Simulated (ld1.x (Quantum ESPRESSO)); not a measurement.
Values are calculated unless marked as measured or tabulated.
# Pseudopotentials across the periodic table

Generated with ld1.x 7.5 (TM, RRKJ, ultrasoft, PAW), atompaw 4.2 or ONCVPSP 4.0.1. The cutoff is in Ry: for ld1.x and atompaw files where the sum of valence levels is converged to 10 mRy in a Bessel basis, for ONCV files where the hardest occupied wave has 1 mHa per electron of residual kinetic energy. The error is the largest all-electron minus pseudo excitation energy over each file’s own four to seven test configurations (ionisations up to +4, promotions, holes and added fractions of an electron), all of which were solved. The labels leave out finer settings (local radius, basis sizes, second energies), which also bear on the numbers. Spin-polarised tests are not counted. The rows are a selection from randomly drawn settings: files with unsolved tests, undetermined cutoffs or missed reference levels are left out.

A true bound ghost makes a file unfit for plane-wave use even where its test errors are small: the radial tests pick states by their node count and pass the ghost by.

```tsv
element	potential	cutoff (Ry)	largest error (meV)	bound ghosts
Ni	PAW, LDA (PZ), scalar-relativistic, rc 2.55/2.40/1.10 (spd), local smoothed, core correction yes, reference 3d8 4s1.75 4p0.25	100	-96	none
Ga	ultrasoft, LDA (PZ), scalar-relativistic, rc 1.80/2.15/1.10 (spd), local smoothed, core correction yes, reference 3d10 4s2 4p1	120	-512	s
Nb	TM, BP86, scalar-relativistic, rc 1.40/1.85/2.30 (spd), local d, core correction no, reference 4s2 4p6 4d2 5s0 5p0	70	-72	none
Sb	PAW, LDA (PZ), scalar-relativistic, rc 1.95/2.20/1.70 (spd), local smoothed, core correction yes, reference 4d10 5s2 5p3	50	+53	none
I	TM, PBEsol, scalar-relativistic, rc 2.46/1.60/0.80 (spd), local s, core correction yes, reference 4d10 5s1.75 5p5.25	230	-204	none
Os	TM, PBE, scalar-relativistic, rc 1.85/3.10/1.30 (spd), local s, core correction no, reference 5d6 6s2 6p0	35	-170	none
Cf	TM semilocal, LDA (PZ), scalar-relativistic, rc 2.50/3.90/3.45/1.55 (spdf), local s, core correction yes, reference 5f10 6d0 7s1 7p0	140	-858	none
```

Problem. Fill in the row for Ni: RRKJ, LDA (PZ), scalar-relativistic, rc 1.90/2.85/1.25 (spd), local smoothed, core correction yes, reference 3d8 4s2 4p0.

Solution. cutoff 120 Ry, largest error -297 meV, bound ghosts: none.

Problem. Fill in the row for Cl: ultrasoft, PBE, scalar-relativistic, rc 1.50/1.65 (sp), local smoothed, core correction no, reference 3s2 3p5.

Solution. cutoff 25 Ry, largest error +82 meV, bound ghosts: none.

Problem. Fill in the row for Ag: TM, PBE, scalar-relativistic, rc 2.20/2.35/1.35/1.90 (spdf), local s, core correction yes, reference 4d9 5s0 5p0.

Solution. cutoff 80 Ry, largest error -254 meV, bound ghosts: none.

Run times: 10 timed runs behind this took 1.1 to 4.2 s of wall time each (median 1.8 s), on one thread (processor not recorded).
